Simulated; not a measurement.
Trial structure: GaH(SiH3)2, start shape: pyramidal, angles summing to 284°.

```xyz
10

Ga     0.7856     0.0000     1.2248
H      2.0818     0.0000     0.4149
Si    -0.2013     1.7095    -0.0086
H      0.6785     2.0723    -1.1420
H     -1.5098     1.2523    -0.5274
H     -0.4011     2.8923     0.8582
Si    -0.2013    -1.7095    -0.0086
H      0.6785    -2.0723    -1.1420
H     -0.4011    -2.8923     0.8582
H     -1.5098    -1.2523    -0.5274
```
Charge 0, spin multiplicity 1.

The numbers are results of PBE0/def2-TZVP, restricted, not measurements.

After 12 energy evaluations the energy has fallen by 200.7 kJ/mol and the intended bonds are there, in a shape that is trigonal planar. The end point (Cs): probably a shallow saddle point (18i cm⁻¹; another run reaches a lower structure with the same bonds).

Final geometry:
```xyz
10

Ga     0.7496     0.0000     0.5194
H      2.1071     0.0000     1.3235
Si    -0.2124     2.1295    -0.1101
H      0.4923     2.6275    -1.3280
H     -1.6614     2.0325    -0.4386
H     -0.0467     3.1576     0.9552
Si    -0.2124    -2.1294    -0.1101
H      0.4920    -2.6274    -1.3281
H     -0.0465    -3.1576     0.9552
H     -1.6615    -2.0326    -0.4383
```

Bonds are judged by distance (1.2 times the sum of covalent radii, 1.32 for bridging hydrogen, 1.5 where pieces are held stiffly; atoms across a flat four-ring of two O, N, S or halogen bridges, and doubly bridged s-block atoms, are not joined).
